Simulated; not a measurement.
## A barrier at the coupled-cluster level

Start structure (CH10AlNO, singlet), relaxed at PBE0-D4/def2-TZVP:

```xyz
14
angstrom
Al -0.5782 0.3346 -0.9481
C 0.1885 -1.4354 -1.3561
H -1.9740 0.7616 -1.6095
H 0.5094 1.5416 -0.8236
H -0.2064 0.3236 1.5633
N -1.0670 0.1703 1.0252
H 2.4023 0.8911 1.6584
O 1.5032 1.2218 1.6044
H 0.5738 -1.4720 -2.3805
H 1.0265 -1.6897 -0.6974
H -0.5501 -2.2405 -1.2736
H -1.7434 0.8700 1.3115
H -1.4469 -0.7409 1.2568
H 1.3622 1.4638 0.6694
```

The step: CH₈AlN ([CH3][AlH2][NH3]) + H₂O → AlNH₆O ([NH3][AlH2][OH]) + CH₄; bonds formed: Al1–O8, C2–H7; bonds broken: Al1–C2, H7–O8. Program: an electronic-structure code. Basis: def2-TZVPP and def2-QZVPP. Cores are frozen in the correlated methods. Extrapolation: Hartree–Fock as exp(−7.88 √X), correlation as X^−2.97. Energies below are by CCSD(T) at an estimated basis limit (MP2 extrapolated from triple and quadruple zeta, plus CCSD(T) − MP2 in triple zeta).

**Question.** What are the electronic barrier and the energy of the step, from the start structure to the end structure? (To be estimated.)

**Answer.** The calculation gives: Barrier 23.98 kcal/mol; step energy -26.06 kcal/mol (downhill); reverse barrier, their difference, 50.04 kcal/mol. Barrier and step energy count from the start structure, the reverse barrier from the end structure.

The saddle point: One imaginary mode of 696i cm⁻¹.
```csv
pair,start (Å),saddle (Å),end (Å)
Al1–O8,3.41,1.98,1.74
C2–H7,4.40,1.58,1.09
Al1–C2,1.97,2.17,3.57
H7–O8,0.96,1.10,3.33
```

Zero-point energy (harmonic, PBE0-D4): ZPE is 70.97 kcal/mol at the start and 68.80 kcal/mol at the saddle, so the barrier goes from 23.98 to 21.82 kcal/mol.

No T1 diagnostic of these runs exceeds 0.010.

Labels in which every atom is bracketed show which atoms are joined, not bond orders.

For scale, one of the runs: CCSD(T)/def2-TZVPP, 275 basis functions, launched by `dft run in.yaml --threads 8 --pin off --events-out ev --progress --plain --max-ram 19148MiB`. The run took 110 s on 8 CPU threads of an Arm Neoverse V1 (shared host), with 7.5 GiB of host memory at its peak.
